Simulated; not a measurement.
All-electron atom: W in [Kr] 4d10 4f14 5s2 5p4 5d4 6s2 6p2 (not the ground configuration). Method: scalar-relativistic Kohn-Sham, XLYP, spin-polarised, spherical densities, point nucleus; open shells are filled with parallel spins first (spin-orbit coupling, left out, can overturn this in heavy ions); computed with a radial shooting solver on a logarithmic mesh with Libxc functionals.

Normalised radial functions P(r) = r R(r), r in bohr:

r	6s down	6p up
0.003279	0.0505	0.0038
0.004516	0.0588	0.0064
0.006169	0.0649	0.0106
0.008496	0.0662	0.0173
0.01161	0.0585	0.0271
0.01598	0.0368	0.0411
0.02184	-0.0002	0.0578
0.03007	-0.0502	0.0737
0.04108	-0.0932	0.0787
0.05612	-0.1000	0.0595
0.07729	-0.0393	0.0046
0.1056	0.0725	-0.0695
0.1454	0.1486	-0.1120
0.1986	0.0729	-0.0569
0.2736	-0.1279	0.0840
0.3737	-0.2094	0.1645
0.5147	-0.0016	0.0539
0.7031	0.2862	-0.1682
0.9683	0.2862	-0.2722
1.323	-0.0822	-0.1039
1.822	-0.5223	0.2464
2.489	-0.6819	0.5191
3.4	-0.5322	0.5696
4.682	-0.2690	0.4183
6.397	-0.0899	0.2152
8.809	-0.0160	0.0735
12.03	-0.0014	0.0153

6s down: eigenvalue -7.956 eV, 5 radial nodes at r = 0.0218, 0.0870, 0.225, 0.515, 1.25 bohr, <r> = 2.87 bohr, 90 % of the charge inside 4.23 bohr. 6p up: eigenvalue -3.542 eV, 4 radial nodes at r = 0.0789, 0.228, 0.557, 1.47 bohr, <r> = 3.76 bohr, 90 % of the charge inside 5.65 bohr.

Time and hardware: the run behind this took 0.32 s (wall time) on one thread (processor not recorded).
